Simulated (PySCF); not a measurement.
Members of one series of related molecules.

All values: PBE0/pcSseg-1 (PySCF) at GFN2-xTB geometries, gas phase, one conformer each.

Question: Rank by HOMO energy, lowest first.
A. `C=C[SiH2]P([SiH3])[SiH2]N=C`
B. `C=C[SiH2]P([SiH3])[SiH2]S[SiH3]`
C. `C=C[SiH2]P([SiH3])[SiH2]F`
D. `C=C[SiH2]P([SiH3])[SiH2]SC`

Answer: C (-7.29 eV), B (-7.10 eV), A (-6.97 eV), D (-6.76 eV).

Question: Rank by LUMO energy, lowest first.
A. `C=C[SiH2]P([SiH3])[SiH2]C=O`
B. `C=C[SiH2]P([SiH3])[SiH2]S[SiH3]`
C. `C=C[SiH2]P([SiH3])[SiH2]C(F)(F)F`
D. `C=C[SiH2]P([SiH2]N=C)[SiH3]`
E. `C=C[SiH2]P([SiH3])[SiH2]C(C)=O`

Answer: A (-1.78 eV), E (-1.40 eV), D (-1.14 eV), B (-0.81 eV), C (-0.66 eV).

Question: Rank by HOMO–LUMO gap, highest first.
A. `C(=C)[SiH2]P([SiH2]N=C)[SiH3]`
B. `C=C[SiH2]P([SiH3])[SiH2]S[SiH3]`
C. `S(C)[SiH2]P([SiH2]C=C)[SiH3]`
D. `C=C[SiH2]P([SiH3])[SiH2]Cl`
E. `C=C[SiH2]P([SiH3])[SiH2]C=O`
F. `C=C[SiH2]P([SiH3])[SiH2]C(F)(F)F`

Answer: F (6.72 eV), D (6.58 eV), B (6.29 eV), C (5.97 eV), A (5.83 eV), E (5.13 eV).

All values together:

| SMILES | formula | μ (D) | HOMO (eV) | LUMO (eV) | lowest IAO charge (e) | highest IAO charge (e) | lowest Hirshfeld charge (e) | highest Hirshfeld charge (e) |
| --- | --- | --- | --- | --- | --- | --- | --- | --- |
| C=C[SiH2]P([SiH3])[SiH2]S[SiH3] | C2H13PSSi4 | 1.02 | -7.10 | -0.81 | -0.419 (C/S) | +0.586 (Si) | -0.168 (S) | +0.292 (Si) |
| C=C[SiH2]P([SiH3])[SiH2]C[SiH3] | C3H15PSi4 | 1.13 | -7.04 | -0.77 | -0.815 (C) | +0.608 (Si) | -0.248 (C) | +0.313 (Si) |
| C=C[SiH2]P([SiH3])[SiH2]Cl | C2H10ClPSi3 | 2.01 | -7.29 | -0.71 | -0.416 (C) | +0.628 (Si) | -0.138 (C) | +0.280 (Si) |
| C=C[SiH2]P([SiH3])[SiH2]C=O | C3H11OPSi3 | 1.60 | -6.90 | -1.78 | -0.422 (C) | +0.607 (Si) | -0.163 (O) | +0.271 (Si) |
| C=C[SiH2]P([SiH3])[SiH2]SC | C3H13PSSi3 | 1.58 | -6.76 | -0.79 | -0.495 (C) | +0.589 (Si) | -0.135 (C) | +0.282 (Si) |
| C=C[SiH2]P([SiH3])[SiH2]C(C)=O | C4H13OPSi3 | 3.34 | -6.70 | -1.40 | -0.470 (C) | +0.583 (Si) | -0.183 (O) | +0.278 (Si) |
| C=C[SiH2]P([SiH3])[SiH2]F | C2H10FPSi3 | 2.44 | -7.29 | -0.89 | -0.540 (F) | +0.921 (Si) | -0.209 (F) | +0.356 (Si) |
| C=C[SiH2]P([SiH3])[SiH2]O[SiH3] | C2H13OPSi4 | 1.16 | -7.06 | -0.81 | -0.883 (O) | +0.886 (Si) | -0.302 (O) | +0.393 (Si) |
| C=C[SiH2]P([SiH3])[SiH2]N=C | C3H12NPSi3 | 0.68 | -6.97 | -1.14 | -0.519 (N) | +0.721 (Si) | -0.225 (N) | +0.304 (Si) |
| C=C[SiH2]P([SiH3])[SiH2]C(F)(F)F | C3H10F3PSi3 | 2.03 | -7.38 | -0.66 | -0.417 (C) | +0.589 (Si) | -0.138 (C) | +0.278 (Si) |

Conformers: `[CH2:1]=[CH:2][SiH2:3][P:4]([SiH3:5])[SiH2:6][S:7][SiH3:8]` with C1–C2–Si3–P4 107°, C2–Si3–P4–Si5 178°, Si3–P4–Si6–S7 66°, P4–Si6–S7–Si8 47°; `[CH2:1]=[CH:2][SiH2:3][P:4]([SiH3:5])[SiH2:6][CH2:7][SiH3:8]` with C1–C2–Si3–P4 -117°, C2–Si3–P4–Si5 179°, Si3–P4–Si6–C7 -78°, P4–Si6–C7–Si8 -179°; `[CH2:1]=[CH:2][SiH2:3][P:4]([SiH3:5])[SiH2:6][Cl:7]` with C1–C2–Si3–P4 -6°, C2–Si3–P4–Si5 178°, Si3–P4–Si6–Cl7 179°; `[CH2:1]=[CH:2][SiH2:3][P:4]([SiH3:5])[SiH2:6][CH:7]=[O:8]` with C1–C2–Si3–P4 135°, C2–Si3–P4–Si5 -86°, Si3–P4–Si6–C7 21°, P4–Si6–C7–O8 -18°; `[CH2:1]=[CH:2][SiH2:3][P:4]([SiH3:5])[SiH2:6][S:7][CH3:8]` with C1–C2–Si3–P4 -126°, C2–Si3–P4–Si5 173°, Si3–P4–Si6–S7 169°, P4–Si6–S7–C8 41°; `[CH2:1]=[CH:2][SiH2:3][P:4]([SiH3:5])[SiH2:6][C:7]([CH3:8])=[O:9]` with C1–C2–Si3–P4 127°, C2–Si3–P4–Si5 -153°, Si3–P4–Si6–C7 -60°, P4–Si6–C7–C8 139°; `[CH2:1]=[CH:2][SiH2:3][P:4]([SiH3:5])[SiH2:6][F:7]` with C1–C2–Si3–P4 110°, C2–Si3–P4–Si5 -177°, Si3–P4–Si6–F7 -170°; `[CH2:1]=[CH:2][SiH2:3][P:4]([SiH3:5])[SiH2:6][O:7][SiH3:8]` with C1–C2–Si3–P4 101°, C2–Si3–P4–Si5 47°, Si3–P4–Si6–O7 170°, P4–Si6–O7–Si8 31°; `[CH2:1]=[CH:2][SiH2:3][P:4]([SiH3:5])[SiH2:6][N:7]=[CH2:8]` with C1–C2–Si3–P4 130°, C2–Si3–P4–Si5 -70°, Si3–P4–Si6–N7 154°, P4–Si6–N7–C8 104°; `[CH2:1]=[CH:2][SiH2:3][P:4]([SiH3:5])[SiH2:6][C:7]([F:8])([F:9])[F:10]` with C1–C2–Si3–P4 -2°, C2–Si3–P4–Si5 -81°, Si3–P4–Si6–C7 36°.

Cost: 10 timed runs behind this (PBE0/pcSseg-1 NMR shielding; inputs of 17 to 23 atoms) needed 35 to 67 s of wall time each (median 49 s), on one thread of Arm Neoverse V2. The hosts were shared with other jobs.
